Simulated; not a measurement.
The numbers below are computed, except where a source is named.
Isoelectronic series with 62 electrons, all held in the configuration [Kr] 4d10 4f14 5s2, which need not be the ground one along the series. Level of theory: Dirac Kohn-Sham, PBE, spin-unpolarised, spherical densities, point nucleus (a radial shooting solver on a logarithmic mesh with Libxc functionals). Total energies (hartree) and orbital eigenvalues (eV):

[
 {"ion": "Po22+", "E (hartree)": "-22058.4909", "5s1/2": "-644.1767", "4f7/2": "-684.9943", "4f5/2": "-691.4209"},
 {"ion": "At23+", "E (hartree)": "-22716.9558", "5s1/2": "-688.9520", "4f7/2": "-739.4659", "4f5/2": "-746.4530"},
 {"ion": "Rn24+", "E (hartree)": "-23387.7980", "5s1/2": "-735.1822", "4f7/2": "-795.7117", "4f5/2": "-803.2926"},
 {"ion": "Fr25+", "E (hartree)": "-24071.1995", "5s1/2": "-782.8787", "4f7/2": "-853.7221", "4f5/2": "-861.9312"},
 {"ion": "Ra26+", "E (hartree)": "-24767.3512", "5s1/2": "-832.0543", "4f7/2": "-913.4886", "4f5/2": "-922.3616"},
 {"ion": "Ac27+", "E (hartree)": "-25476.4540", "5s1/2": "-882.7226", "4f7/2": "-975.0032", "4f5/2": "-984.5771"},
 {"ion": "Th28+", "E (hartree)": "-26198.7191", "5s1/2": "-934.8985", "4f7/2": "-1038.259", "4f5/2": "-1048.572"},
 {"ion": "Pa29+", "E (hartree)": "-26934.3688", "5s1/2": "-988.5982", "4f7/2": "-1103.249", "4f5/2": "-1114.341"},
 {"ion": "U30+", "E (hartree)": "-27683.6374", "5s1/2": "-1043.839", "4f7/2": "-1169.969", "4f5/2": "-1181.880"},
 {"ion": "Np31+", "E (hartree)": "-28446.7721", "5s1/2": "-1100.639", "4f7/2": "-1238.411", "4f5/2": "-1251.185"},
 {"ion": "Pu32+", "E (hartree)": "-29224.0335", "5s1/2": "-1159.017", "4f7/2": "-1308.571", "4f5/2": "-1322.251"},
 {"ion": "Am33+", "E (hartree)": "-30015.6973", "5s1/2": "-1218.996", "4f7/2": "-1380.445", "4f5/2": "-1395.076"},
 {"ion": "Cm34+", "E (hartree)": "-30822.0552", "5s1/2": "-1280.597", "4f7/2": "-1454.028", "4f5/2": "-1469.656"},
 {"ion": "Bk35+", "E (hartree)": "-31643.4161", "5s1/2": "-1343.843", "4f7/2": "-1529.316", "4f5/2": "-1545.988"},
 {"ion": "Cf36+", "E (hartree)": "-32480.1078", "5s1/2": "-1408.761", "4f7/2": "-1606.304", "4f5/2": "-1624.071"},
 {"ion": "Es37+", "E (hartree)": "-33332.4783", "5s1/2": "-1475.376", "4f7/2": "-1684.989", "4f5/2": "-1703.902"}
]

Run times: 16 timed runs behind this took 0.17 to 0.19 s of wall time each (median 0.17 s), on one thread (processor not recorded).
